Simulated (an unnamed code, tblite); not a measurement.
Species of one formula, B5H4I²⁻ (singlet), each relaxed with PBE0-D4/def2-SVPD in the unnamed code.

In the def2 sets I takes a core potential; there is no spin–orbit coupling. The xTB rows come from tblite. Correlated methods freeze 9 core orbitals; core or outer-core shells of I are correlated, in sets that lack core-valence functions. A multiply charged anion in the gas phase is held together partly by the finite basis.

A: At CCSD(T)/def2-SVPD, MP2/def2-TZVPD, PBE-D4/def2-TZVPD, revPBE-D4/def2-TZVPD and others the highest occupied level of the charge -2 singlet lies above zero (up to 4.27 eV). The electron is either unbound and held by the finite basis, or the level is raised by self-interaction error. B: At CCSD(T)/def2-SVPD, MP2/def2-TZVPD, PBE-D4/def2-TZVPD, revPBE-D4/def2-TZVPD and others the highest occupied level of the charge -2 singlet lies above zero (up to 4.25 eV). The electron is either unbound and held by the finite basis, or the level is raised by self-interaction error.

Other spin states weren't relaxed.

A: [closo-2-(I)B5H4]2- (B₅H₄I²⁻)

B: [closo-1-(I)B5H4]2- (B5H4I²⁻)

Q: Estimate which lies lowest at each level, and how far above it the others are (kcal/mol).

A: 
```tsv
level	A	B
GFN1-xTB	0.6	0.0
GFN2-xTB	1.3	0.0
HF/def2-SVPD	0.0	2.2
HF/def2-TZVPD	0.0	2.3
PBE-D4/def2-TZVPD	0.0	3.2
revPBE-D4/def2-TZVPD	0.0	3.4
r2SCAN-D4/def2-TZVPD	0.0	3.4
r2SCANh-D4/def2-TZVPD	0.0	3.2
PBE0-D4/def2-TZVPD	0.0	2.8
PBE-QIDH/def2-TZVPD	0.0	2.4
MP2/def2-SVPD	0.0	3.3
MP2/def2-TZVPD	0.0	3.1
CCSD/def2-SVPD	0.0	2.5
CCSD(T)/def2-SVPD	0.0	2.7
```
Point groups (tolerance 0.1 Å): A C2v, B C3v.

Run times (inputs of 10 atoms), on Arm Neoverse V2: CCSD(T)/def2-SVPD single point in the unnamed code (2 runs), 41 to 43 s each on 4 threads. The times give a sense of scale. The hosts were shared, so the times are rough. The unnamed code was a development build.
